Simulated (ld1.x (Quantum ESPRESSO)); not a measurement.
## Building the PAW potential for zirconium (PBEsol, fully relativistic).

zirconium, PAW, made with ld1.x (Quantum ESPRESSO) 7.5 (PBEsol, fully relativistic). Core [Ar] 3d10, reference 4s2 4p6 4d2 5s2 5p0. Waves: 4s (bound): rcut 1.60, rcutus 1.75 bohr; 5s (bound): rcut 1.60, rcutus 1.75 bohr; 4p (bound): rcut 1.95, rcutus 2.10 bohr; 5p (bound, empty): rcut 1.95, rcutus 2.10 bohr; 4d (bound): rcut 1.50, rcutus 2.00 bohr; 4d channel at 0.1 Ry: rcut 1.50, rcutus 2.00 bohr. Local part: all-electron potential smoothed inside 1.45 bohr (lloc = -1). Core correction: Bessel-smoothed model core, default radius (core density twice the valence density). Augmentation charge: BESSEL, radius 1.55 bohr.

Open shells are filled in proportion to 2j + 1 (rel_dist='average').

Problem. Tests: 4s2 4p6 4d2 5s1 5p0; 4s2 4p6 4d2 5s0 5p0; 4s2 4p6 4d1 5s0 5p0; 4s1 4p6 4d2 5s2 5p0; 4s2 4p6 4d1 5s2 5p1; 4s2 4p6 4d3 5s0 5p0; 4s2 4p6 4d3 5s1 5p0. Which has the largest error in its energy relative to the reference configuration, and how large is it?

Solution. 4s1 4p6 4d2 5s2 5p0, with +32 meV (all-electron minus pseudo) on +60.47 eV.

The ghost test of this file was not conclusive.

Run time: the run behind this took 6.1 s (wall time) on one thread (processor not recorded).
